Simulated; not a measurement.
Values are calculated unless marked as measured or tabulated.
The nobelium ion No2+, configuration [Rn] 5f13 7s1 (not the ground configuration). Code: a radial shooting solver on a logarithmic mesh with Libxc functionals. Model: Dirac Kohn-Sham, PBE, spin-unpolarised, spherical densities, finite nucleus; open shells fill j = l - 1/2 first; Fermi nuclear charge, rms radius 5.9 fm (estimated from 0.836 A^(1/3) + 0.57 fm).

Unscreened Slater integrals over Kohn-Sham orbitals (cm^-1). Large and small components are both included.

integral,value
"F0(7s1/2,7s1/2)",65103
"F0(7s1/2,5f7/2)",82149
"G3(7s1/2,5f7/2)",4671.8
"F0(7s1/2,5f5/2)",82379
"G3(7s1/2,5f5/2)",4386.4
"F0(7s1/2,6p3/2)",78323
"G1(7s1/2,6p3/2)",11257
"F0(5f7/2,5f7/2)",194310
"F2(5f7/2,5f7/2)",95892
"F4(5f7/2,5f7/2)",62547
"F6(5f7/2,5f7/2)",45923
"F0(5f7/2,5f5/2)",197360
"F2(5f7/2,5f5/2)",97500
"F4(5f7/2,5f5/2)",63649
"G2(5f7/2,5f5/2)",97314
"G4(5f7/2,5f5/2)",63551
"G6(5f7/2,5f5/2)",46686
"F0(5f7/2,6p3/2)",143690
"F2(5f7/2,6p3/2)",59568
"G2(5f7/2,6p3/2)",35621
"G4(5f7/2,6p3/2)",26624
"F0(5f5/2,5f5/2)",200550
"F2(5f5/2,5f5/2)",99277
"F4(5f5/2,5f5/2)",64890
"F0(5f5/2,6p3/2)",144790
"F2(5f5/2,6p3/2)",58774
"G2(5f5/2,6p3/2)",33654
"G4(5f5/2,6p3/2)",25385
"F0(6p3/2,6p3/2)",124170
"F2(6p3/2,6p3/2)",67809

The calculation behind this took 0.22 s on one thread (processor not recorded).
